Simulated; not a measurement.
Problem. The mean radii <r> (bohr) of the occupied orbitals of an atom or ion are listed with their occupations. Calculated with a radial shooting solver on a logarithmic mesh with Libxc functionals: non-relativistic Kohn-Sham, LDA (Slater exchange, Perdew-Wang correlation), spin-unpolarised, spherical densities, point nucleus.

| orbital | occ. | <r> |
|---|---|---|
| 1s | 2 | 0.01575 |
| 2s | 2 | 0.06582 |
| 2p | 6 | 0.05546 |
| 3s | 2 | 0.1633 |
| 3p | 6 | 0.1546 |
| 3d | 10 | 0.1337 |
| 4s | 2 | 0.3447 |
| 4p | 6 | 0.3431 |
| 4d | 10 | 0.3369 |
| 4f | 14 | 0.3189 |
| 5s | 2 | 0.6719 |
| 5p | 6 | 0.6888 |
| 5d | 6 | 0.7263 |

Name the element and its charge.

Solution. Z = 96, curium, charge +22: Cm22+ in [Xe] 4f14 5d6. The 1s radius gives Z: for a bare nucleus <r> = 1.5/Z, 0.01562 bohr for Z = 96, and screening makes it slightly larger (0.01575 here). The occupations add up to 74, and the charge is Z minus that.

Cost: the run behind this took 0.11 s on one thread (processor not recorded).
